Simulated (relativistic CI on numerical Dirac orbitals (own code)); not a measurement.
Radial Dirac CI calculation of Po59+.

Command:

```sh
python run_levels.py task.json out
```

Input:

```
atom Po  Z=84  charge=59  electrons=25
nucleus A=209  rms_radius_fm=5.5628
hamiltonian dirac-coulomb  breit=on  qed=on  c_scale=1
orbitals kli  potential=per-configuration
slater_scale 1
correlation none
mixing on
grid step=0.0125 r_max=2.3
scf mixing=0.4 start=green max_iterations=20 tolerance=2e-08 node_fill=0.05
configurations
  [Ar] 3d7
  [Ne] 3s2 3p5 3d8
  [Ne] 3s2 3p4 3d9
end
```

Output:

```
SCF 1: [Ar] 3d7
 iter      energy (Ha)   residual   last orbital (Ha)
    1    -18894.583466   7.04e+00   -328.52551
    2    -18987.019613   4.09e+00   -284.19315
    3    -19032.297427   1.60e-01   -229.48532
    4    -19032.433617   8.28e-02   -230.74163
    5    -19032.452064   4.54e-04   -229.80710
    6    -19032.452063   1.14e-04   -229.80288
    7    -19032.452062   7.65e-06   -229.80109
    8    -19032.452062   5.08e-08   -229.80120
    9    -19032.452062   4.73e-08   -229.80120
   10    -19032.452062   6.34e-11   -229.80120
SCF 2: [Ne] 3s2 3p5 3d8
 iter      energy (Ha)   residual   last orbital (Ha)
    1    -18866.208354   7.06e+00   -328.52551
    2    -18960.325559   4.10e+00   -283.93581
    3    -19006.334026   1.63e-01   -229.01933
    4    -19006.481823   8.57e-02   -230.30826
    5    -19006.501814   4.74e-04   -229.33784
    6    -19006.501809   1.67e-04   -229.33426
    7    -19006.501806   9.66e-06   -229.33181
    8    -19006.501806   7.63e-08   -229.33194
    9    -19006.501806   5.66e-08   -229.33194
   10    -19006.501806   1.24e-10   -229.33194
SCF 3: [Ne] 3s2 3p4 3d9
 iter      energy (Ha)   residual   last orbital (Ha)
    1    -18837.399221   7.09e+00   -328.52551
    2    -18933.257327   4.11e+00   -283.67876
    3    -18980.020501   1.67e-01   -228.55676
    4    -18980.180422   8.94e-02   -229.88166
    5    -18980.202744   5.59e-04   -228.87277
    6    -18980.202733   2.01e-04   -228.86860
    7    -18980.202727   1.05e-05   -228.86574
    8    -18980.202727   8.63e-08   -228.86589
    9    -18980.202727   6.41e-08   -228.86589
   10    -18980.202727   1.35e-10   -228.86589
orbital energies (Ha): 2s -759.2761  2p1/2 -736.5605  2p3/2 -645.7135  3s -281.1207  3p1/2 -271.4614  3p3/2 -249.3261  3d3/2 -234.6451  3d5/2 -229.8012
configuration averages (Ha): Dirac-Coulomb, Breit, QED
  3p6 3d7                     -19032.452062   24.583762   18.482395
  3p5 3d8                     -19006.501806   24.382136   18.440814
  3p4 3d9                     -18980.202727   24.189545   18.399348
levels: no., configuration, term, J, E (cm-1), weight
   1 3p6 3d7                4F   9/2              0.0  0.55
   2 3p6 3d7                2P   3/2         127437.4  0.49
   3 3p6 3d7                2D   5/2         199182.0  0.52
   4 3p6 3d7                4F   7/2         989826.1  0.83
   5 3p6 3d7                4F   9/2        1049938.6  0.39
   6 3p6 3d7                4P   3/2        1088221.7  0.37
   7 3p6 3d7                4P   5/2        1111085.1  0.55
   8 3p6 3d7                2P   1/2        1121589.2  0.51
   9 3p6 3d7                2H   11/2       1129321.7  1.00
  10 3p6 3d7                2F   7/2        1205096.1  0.59
  11 3p6 3d7                2F   5/2        1243522.9  0.59
  12 3p6 3d7                2D   3/2        1423824.6  0.89
  13 3p6 3d7                4F   5/2        2045796.9  0.67
  14 3p6 3d7                4P   3/2        2089917.8  0.37
lowest total energy -18995.493684 Ha
end: converged
```

Against the reference input this run has: iteration limit 20. The reference run ends at -18995.493684 Ha with Breit and QED terms. The change (iteration limit 20) leaves the energy and the levels as they were.
